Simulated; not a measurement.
A set of 12 reactions (redistribution), with CCSD(T)/CBS values in kJ/mol:

```csv
reaction,ΔE
`C[O][Al]([OH])[Br]` + `O[SiH2][SiH2]Cl` → `[OH][Al]([OH])[Br]` + `CO[SiH2][SiH2]Cl`,-5.6
`FB[SiH3]` + `C[C@H]1[AlH][Si@@H]1C` → `C[C@@H]1[AlH][Si@H]1[SiH3]` + `CBF`,-60.9
`N[SiH](O)[SiH2]F` + `N[SiH](F)OCF` → `N[Si@H](F)O[Si@@H](N)O` + `FC[SiH2]F`,-192.7
`C[O][Al]([OH])[SH]` + `[LiH]` → `C[O][AlH][SH]` + `[Li][OH]`,-20.1
`C[CH]([SiH3])[AlH][AlH2]` + `N[SiH2]F` → `[NH2][AlH][AlH2]` + `CC([SiH3])[SiH2]F`,-33.4
`C[S][Zn][Cl]` + `[Br][Zn][Br]` → `[Cl][Zn][Br]` + `C[S][Zn][Br]`,0.5
`O[Si]O[SiH3]` + `[OH][GeH]([SH])[CH2]F` → `[SiH3]O[Si]S` + `[OH][GeH]([OH])[CH2]F`,65.3
`C[O][AlH][F]` + `[Cl][GeH2][Br]` → `C[O][Al]([F])[Br]` + `[Cl][GeH3]`,-75.7
`B[NH][GaH2]` + `[SiH3][O][SbH2]` → `[GaH2][O][SbH2]` + `BN[SiH3]`,24.5
`[NH2][AlH][BH]F` + `FC[S][AlH2]` → `FBSCF` + `[NH2][AlH][AlH2]`,3.2
`F[Si](F)(O[SiH3])O[SiH3]` + `C#C[Si](F)(F)Cl` → `F[Si](Cl)(O[SiH3])O[SiH3]` + `C#C[Si](F)(F)F`,-2.7
`F[CH]([GeH3])CCl` + `C=C([SiH3])[SiH3]` → `C=[C]([SiH3])[GeH3]` + `FC([SiH3])CCl`,5.4
```

Program: an electronic-structure code. Geometries: PBE0-D4/def2-TZVP. ΔE: electronic, gas phase. CCSD(T)/CBS adds triple-zeta CCSD(T) − MP2 to the extrapolated MP2 energy (def2 sets, frozen cores). This one scheme is used for every species. Functionals use def2-TZVPP. B3LYP here is the variant with VWN-RPA as its local correlation; programs differ in this. Elements past krypton have def2 core potentials. For Br, Ga, Ge, Li, Sb outer-core shells are correlated without core-valence functions, which leaves a few kJ/mol of doubt a bond. Scalar relativity is left out up to krypton. One conformer a species, not always the lowest. Close contacts that the SMILES don't draw, and that count in the energies: Al···F 2.00 Å in `FC[S][AlH2]`.

Problem. Give the mean, mean absolute and largest difference (level minus CCSD(T)/CBS, kJ/mol) for: r2SCAN-D4, PBE0-D4, B3LYP-D4, ωB97X-V, ωB97M-V, PBE, r2SCAN, PBE0, B3LYP, HF/def2-TZVPP, SCS-MP2/def2-TZVPP, SCS-MP2/def2-QZVPP, MP2/CBS(def2), CCSD/CBS(def2). (Estimate.)

Solution. The calculation gave: 
| level | mean | mean absolute | largest |
| --- | --- | --- | --- |
| r2SCAN-D4 | 0.5 | 3.3 | 9.0 |
| PBE0-D4 | 0.9 | 5.1 | 20.4 |
| B3LYP-D4 | 0.7 | 2.7 | 8.1 |
| ωB97X-V | 2.0 | 2.7 | 12.4 |
| ωB97M-V | 2.4 | 2.5 | 7.5 |
| PBE | 0.6 | 7.7 | 33.3 |
| r2SCAN | 0.5 | 3.2 | 9.6 |
| PBE0 | 0.8 | 5.0 | 21.8 |
| B3LYP | 0.5 | 3.3 | 10.3 |
| HF/def2-TZVPP | 1.5 | 4.4 | 19.8 |
| SCS-MP2/def2-TZVPP | 0.5 | 1.4 | -3.9 |
| SCS-MP2/def2-QZVPP | 0.0 | 1.5 | -6.9 |
| MP2/CBS(def2) | -0.8 | 2.1 | -9.0 |
| CCSD/CBS(def2) | 0.0 | 0.9 | -3.2 |

The largest T1 diagnostic in the set is 0.016, for `[GaH2][O][SbH2]` (customary mark 0.02).

CCSD(T)/CBS is a level of theory with its own doubt, and the functionals carry their triple-zeta basis error, so these figures describe this set and don't rank the functionals.

Wall-clock times of runs on species here (2 to 15 atoms): PBE0-D4/def2-TZVPP single point (47 runs), 0.2 to 11 s each on 2 to 4 threads, plus one NVIDIA H100 GPU for 3 of the runs; r2SCAN-D4/def2-TZVPP single point (47 runs), 0.4 to 11 s each on 2 to 4 threads, plus one NVIDIA H100 GPU for 3 of the runs; wB97X-V/def2-TZVPP single point (47 runs), 0.51 to 17 s each on 2 to 4 threads, plus one NVIDIA H100 GPU for 3 of the runs; wB97M-V/def2-TZVPP single point (47 runs), 0.61 to 21 s each on 2 to 4 threads, plus one NVIDIA H100 GPU for 3 of the runs; PBE0-D4/def2-TZVP relaxation (47 runs), 0.46 s to 5.1 min each on 2 to 4 threads, plus one NVIDIA H100 GPU for 4 of the runs; PBE0-D4/def2-TZVP vibrational analysis (32 runs), 1.3 s to 3.2 min each on 2 to 4 threads. They ran on various AMD EPYC, Arm Neoverse and Intel Xeon processors (where recorded). Some hosts and some GPUs were shared, and the program was a development build.
